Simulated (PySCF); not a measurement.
Two-component Hartree-Fock for Ra²⁺ (radium, charge +2)

Start: [Rn]. Calculated with PySCF 2.14 in dyall-v2z (27s24p15d8f, 230 functions): generalised Hartree-Fock with the X2C-1e Hamiltonian and a Gaussian nucleus; one run each with spin-orbit coupling (SO) switched off, then screened by Boettger's factors.

```json
{"spinor shell": "1s1/2", "electrons": "2", "ε, spin-free (eV)": "-104560.2", "ε, screened SO (eV)": "-104500.4", "weight of nominal j (screened SO)": "1.000", "rms radius, screened SO (bohr)": "0.0163"}
{"spinor shell": "2s1/2", "electrons": "2", "ε, spin-free (eV)": "-19398.3", "ε, screened SO (eV)": "-19379.1", "weight of nominal j (screened SO)": "1.000", "rms radius, screened SO (bohr)": "0.0661"}
{"spinor shell": "2p1/2", "electrons": "2", "ε, spin-free (eV)": "-16385.0", "ε, screened SO (eV)": "-18636.3", "weight of nominal j (screened SO)": "1.000", "rms radius, screened SO (bohr)": "0.0556"}
{"spinor shell": "2p3/2", "electrons": "4", "ε, spin-free (eV)": "-16385.0", "ε, screened SO (eV)": "-15556.7", "weight of nominal j (screened SO)": "1.000", "rms radius, screened SO (bohr)": "0.0646"}
{"spinor shell": "3s1/2", "electrons": "2", "ε, spin-free (eV)": "-4902.3", "ε, screened SO (eV)": "-4896.0", "weight of nominal j (screened SO)": "1.000", "rms radius, screened SO (bohr)": "0.168"}
{"spinor shell": "3p1/2", "electrons": "2", "ε, spin-free (eV)": "-4044.2", "ε, screened SO (eV)": "-4559.7", "weight of nominal j (screened SO)": "1.000", "rms radius, screened SO (bohr)": "0.160"}
{"spinor shell": "3p3/2", "electrons": "4", "ε, spin-free (eV)": "-4044.2", "ε, screened SO (eV)": "-3849.7", "weight of nominal j (screened SO)": "1.000", "rms radius, screened SO (bohr)": "0.178"}
{"spinor shell": "3d3/2", "electrons": "4", "ε, spin-free (eV)": "-3227.4", "ε, screened SO (eV)": "-3313.3", "weight of nominal j (screened SO)": "1.000", "rms radius, screened SO (bohr)": "0.155"}
{"spinor shell": "3d5/2", "electrons": "6", "ε, spin-free (eV)": "-3227.4", "ε, screened SO (eV)": "-3165.8", "weight of nominal j (screened SO)": "1.000", "rms radius, screened SO (bohr)": "0.160"}
{"spinor shell": "4s1/2", "electrons": "2", "ε, spin-free (eV)": "-1255.9", "ε, screened SO (eV)": "-1253.7", "weight of nominal j (screened SO)": "1.000", "rms radius, screened SO (bohr)": "0.365"}
{"spinor shell": "4p1/2", "electrons": "2", "ε, spin-free (eV)": "-970.51", "ε, screened SO (eV)": "-1103.1", "weight of nominal j (screened SO)": "1.000", "rms radius, screened SO (bohr)": "0.366"}
{"spinor shell": "4p3/2", "electrons": "4", "ε, spin-free (eV)": "-970.51", "ε, screened SO (eV)": "-919.76", "weight of nominal j (screened SO)": "1.000", "rms radius, screened SO (bohr)": "0.402"}
{"spinor shell": "4d3/2", "electrons": "4", "ε, spin-free (eV)": "-656.77", "ε, screened SO (eV)": "-676.75", "weight of nominal j (screened SO)": "1.000", "rms radius, screened SO (bohr)": "0.405"}
{"spinor shell": "4d5/2", "electrons": "6", "ε, spin-free (eV)": "-656.77", "ε, screened SO (eV)": "-641.82", "weight of nominal j (screened SO)": "1.000", "rms radius, screened SO (bohr)": "0.416"}
{"spinor shell": "4f5/2", "electrons": "6", "ε, spin-free (eV)": "-317.39", "ε, screened SO (eV)": "-321.17", "weight of nominal j (screened SO)": "1.000", "rms radius, screened SO (bohr)": "0.417"}
{"spinor shell": "4f7/2", "electrons": "8", "ε, spin-free (eV)": "-317.39", "ε, screened SO (eV)": "-312.63", "weight of nominal j (screened SO)": "1.000", "rms radius, screened SO (bohr)": "0.422"}
{"spinor shell": "5s1/2", "electrons": "2", "ε, spin-free (eV)": "-284.48", "ε, screened SO (eV)": "-283.78", "weight of nominal j (screened SO)": "1.000", "rms radius, screened SO (bohr)": "0.780"}
{"spinor shell": "5p1/2", "electrons": "2", "ε, spin-free (eV)": "-196.43", "ε, screened SO (eV)": "-225.33", "weight of nominal j (screened SO)": "1.000", "rms radius, screened SO (bohr)": "0.820"}
{"spinor shell": "5p3/2", "electrons": "4", "ε, spin-free (eV)": "-196.43", "ε, screened SO (eV)": "-185.14", "weight of nominal j (screened SO)": "1.000", "rms radius, screened SO (bohr)": "0.901"}
{"spinor shell": "5d3/2", "electrons": "4", "ε, spin-free (eV)": "-93.569", "ε, screened SO (eV)": "-96.836", "weight of nominal j (screened SO)": "1.000", "rms radius, screened SO (bohr)": "1.04"}
{"spinor shell": "5d5/2", "electrons": "6", "ε, spin-free (eV)": "-93.569", "ε, screened SO (eV)": "-90.820", "weight of nominal j (screened SO)": "1.000", "rms radius, screened SO (bohr)": "1.08"}
{"spinor shell": "6s1/2", "electrons": "2", "ε, spin-free (eV)": "-55.955", "ε, screened SO (eV)": "-55.836", "weight of nominal j (screened SO)": "1.000", "rms radius, screened SO (bohr)": "1.80"}
{"spinor shell": "6p1/2", "electrons": "2", "ε, spin-free (eV)": "-33.533", "ε, screened SO (eV)": "-38.198", "weight of nominal j (screened SO)": "1.000", "rms radius, screened SO (bohr)": "2.02"}
{"spinor shell": "6p3/2", "electrons": "4", "ε, spin-free (eV)": "-33.533", "ε, screened SO (eV)": "-31.733", "weight of nominal j (screened SO)": "1.000", "rms radius, screened SO (bohr)": "2.26"}
```

| quantity | spin-free | screened SO |
| --- | --- | --- |
| E (hartree) | -24952.37507 | -25014.44179 |
| M_J | 0 | 0 |
| ⟨J²⟩ | 0.000 | 0.000 |
| ⟨L²⟩ | 0.000 | 0.339 |
| ⟨S²⟩ | 0.000 | 0.339 |

Breit and QED terms are absent; they matter most for the inner s and p1/2 levels.

Densities and radii are taken from the X2C orbitals without a picture-change correction, which distorts them close to the nucleus.

Without spin-orbit coupling the j labels of p, d and f shells carry no meaning; the spin-free column gives the mean over the occupied spinors of each nl shell.

Of two timed runs behind this, the shorter took 36 s of wall time and the longer 42 s, on 4 threads of Arm Neoverse N1. The hosts were shared with other jobs, which can slow a run. Work shared with other runs, such as the integrals, isn't counted.
